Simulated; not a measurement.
Isoelectronic series with 49 electrons, each ion in its NIST ground configuration. Calculated with a radial shooting solver on a logarithmic mesh with Libxc functionals: scalar-relativistic Kohn-Sham, PBEsol, spin-polarised, spherical densities, finite nucleus; open shells are filled with parallel spins first (spin-orbit coupling, left out, can overturn this in heavy ions); Fermi nuclear charge, rms radius of each element as measured or else 0.836 A^(1/3) + 0.57 fm. Total energies (hartree) and mean radii <r> (bohr) (* marks an orbital that is empty in some or all of the ions):

ion        configuration  E (hartree)  5p up*  5s down*
In     [Kr] 4d10 5s2 5p1  -5878.82398   3.662     2.588
Xe5+   [Kr] 4d10 5s2 5p1  -7438.05083   1.872     1.667
Pr10+  [Kr] 4d10 5s2 5p1   -9207.6103   1.398     1.290
Gd15+      [Kr] 4d10 4f3  -11195.7234   1.164     1.092
Tm20+      [Kr] 4d10 4f3  -13411.1067  0.9821    0.9288
W25+       [Kr] 4d10 4f3  -15861.1492  0.8515    0.8082
Au30+      [Kr] 4d10 4f3  -18556.9194  0.7523    0.7147
Po35+      [Kr] 4d10 4f3  -21511.4819  0.6740    0.6397
Ac40+      [Kr] 4d10 4f3  -24740.8095  0.6102    0.5777
Pu45+      [Kr] 4d10 4f3  -28263.5428  0.5572    0.5254
Es50+      [Kr] 4d10 4f3  -32105.4851  0.5124    0.4804

Cost: 11 timed runs behind this took 0.27 to 0.3 s of wall time each (median 0.27 s), on one thread (processor not recorded).
